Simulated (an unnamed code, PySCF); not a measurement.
Species: CF₂, charge 0, multiplicity 3. 
Geometry from a B3LYP-D3(BJ)/def2-TZVP (unnamed code) optimisation:
SMILES: F[C]F
```xyz
3

F     -1.1297    -0.2200     0.0141
C     -0.0234     0.4961     0.0204
F      1.1453    -0.1107    -0.0277
```
Charge 0, spin multiplicity 3.

Total electronic energies in hartree. Frozen core in correlated methods unless marked; unrestricted references for open shells; no spin-orbit coupling. No relativistic terms. Basis-set limits of correlation are two-point, X^-3; Hartree-Fock from the larger set. [CCSD(T)-MP2]/basis is that difference in the basis named.

```csv
level,program,energy (Eh)
HF/cc-pwCVTZ,unnamed code,-236.70357
HF/def2-TZVPD,PySCF,-236.71771
HF-D3(BJ)/def2-TZVPD,PySCF + dftd3,…
RI-HF/aug-cc-pVTZ,unnamed code,-236.70676
PBE/def2-TZVPD,unnamed code,-237.49548
BLYP/def2-TZVPD,unnamed code,-237.70570
revPBE/def2-TZVPD,unnamed code,-237.65458
BP86-D4/def2-TZVPD,PySCF + dftd4,-237.72486
B3LYP-D4/def2-TZVPD,unnamed code + dftd4,-237.72607
PBE0/STO-3G,unnamed code,-234.06991
PBE0/def2-SVP,unnamed code,…
PBE0-D4/def2-TZVPD,unnamed code + dftd4,-237.49385
PW6B95/def2-TZVPD,PySCF,-237.97800
M06-2X/def2-TZVPD,PySCF,-237.64055
MN15/def2-TZVPD,PySCF,…
wB97M-V/def2-TZVPD,unnamed code,-237.66020
B2PLYP-D4/def2-TZVPD,unnamed code + dftd4,-237.58881
MP2/6-31G,unnamed code,-236.82864
MP2/cc-pVTZ,unnamed code,-237.30260
RI-MP2/aug-cc-pVTZ,unnamed code,-237.32073
CCSD(T)/aug-cc-pVTZ,unnamed code,-237.34852
"RI-MP2/CBS(cc-pVTZ,cc-pVQZ)+[CCSD(T)-MP2]/cc-pVDZ",unnamed code,-237.4373
"CCSD(T)/CBS(cc-pVTZ,cc-pVQZ)",unnamed code,-237.4412
```

### Question
Some entries are withheld; supply them.

### Answer

- HF-D3(BJ)/def2-TZVPD, energy (Eh): -236.72534
- PBE0/def2-SVP, energy (Eh): -237.20295
- MN15/def2-TZVPD, energy (Eh): -237.52377
